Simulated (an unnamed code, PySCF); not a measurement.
C$_{4}$H$_{9}$ClSi (SMILES C=C[Si](C)(C)Cl), singlet, at a GFN2-xTB geometry, with bond 13-5 at 1.8 times its length. Base run: CASSCF(6,6)/STO-3G (PySCF).

The PySCF input:
```python
from pyscf import gto, scf, mcscf
import numpy

mol = gto.Mole()
mol.atom = '''
    C     2.48597956    0.10208758   -1.14798740
    C     1.63976501   -0.39443581   -0.25857921
    Si   -0.16688265    0.13868432   -0.08009261
    C    -0.29471852    1.98401588    0.37755820
    C    -1.14980610   -0.22792340   -1.67084562
    Cl   -0.96685612   -0.96384145    1.44439559
    H     2.19097103    0.86563683   -1.84934640
    H     3.51099991   -0.22776192   -1.21968962
    H     2.00188558   -1.16024170    0.41720128
    H    -1.32975379    2.29009680    0.50178959
    H     0.14475196    2.60946946   -0.39301796
    H     0.22382709    2.19650148    1.30820167
    H    -1.10035686   -2.13200550   -2.11319141
    H    -2.19293311    0.05722584   -1.56599837
    H    -0.74182295    0.31607879   -2.51685121
'''
mol.basis = 'sto-3g'
mol.verbose = 4
mol.build()

mf = scf.RHF(mol)
mf.kernel()
mc = mcscf.CASSCF(mf, 6, 6)
mc.fix_spin_(ss=0.0)
mc.kernel()
occ = numpy.linalg.eigvalsh(mc.fcisolver.make_rdm1(mc.ci, mc.ncas, mc.nelecas))[::-1]
ss = mc.fcisolver.spin_square(mc.ci, mc.ncas, mc.nelecas)[0]
print('natural occupations', occ.round(4), ' <S^2>', round(ss, 4))
```

Programs used: unnamed code, PySCF; a row that names a program was run with it.

Variants of this job, named by their change:

| change | ΔE vs base (kcal/mol) | natural occupations | <S^2> of the state |
|---|---|---|---|
| base | 0.000 | 1.98 1.88 1.72 0.28 0.12 0.02 | 0.00 |
| code = unnamed; correction = SC-NEVPT2, all electrons | … | - | - |
| code = unnamed | 0.017 | - | - |
| active space = 10 electrons, 9 orbitals | -6.46 | 2.00 1.99 1.98 1.88 1.72 0.28 0.12 0.02 0.01 | 0.00 |
| active space = 8 electrons, 6 orbitals | 9.86 | 2.00 2.00 1.88 1.72 0.28 0.12 | 0.00 |
| active space = 6 electrons, 8 orbitals | … | … | 0.00 |
| orbitals = fixed (CASCI) | … | … | 0.00 |
| active space = 2 electrons, 2 orbitals | 37.18 | 1.72 0.28 | 0.00 |
| start = MP2 natural orbitals | 0.043 | 1.98 1.88 1.73 0.27 0.12 0.02 | 0.00 |
| fix_spin_ = off | 0.000 | 1.98 1.88 1.72 0.28 0.12 0.02 | 0.00 |
| state_average = 2 states | 0.581 | - | - |

Problem. Fill in the missing entries.

Solution. 
- code = unnamed; correction = SC-NEVPT2, all electrons, ΔE vs base (kcal/mol): -131.2
- active space = 6 electrons, 8 orbitals, ΔE vs base (kcal/mol): -1.82
- active space = 6 electrons, 8 orbitals, natural occupations: 1.98 1.89 1.72 0.28 0.11 0.02 0.00 0.00
- orbitals = fixed (CASCI), ΔE vs base (kcal/mol): 30.56
- orbitals = fixed (CASCI), natural occupations: 2.00 1.92 1.77 0.23 0.08 0.00

Active orbitals are taken around the Fermi level unless the row says otherwise; CASSCF can end in different local minima, and two programs can end on different orbitals. State-averaged rows give the lowest state.

The unnamed code warned in this series: other orbitals give a lower active-space energy.
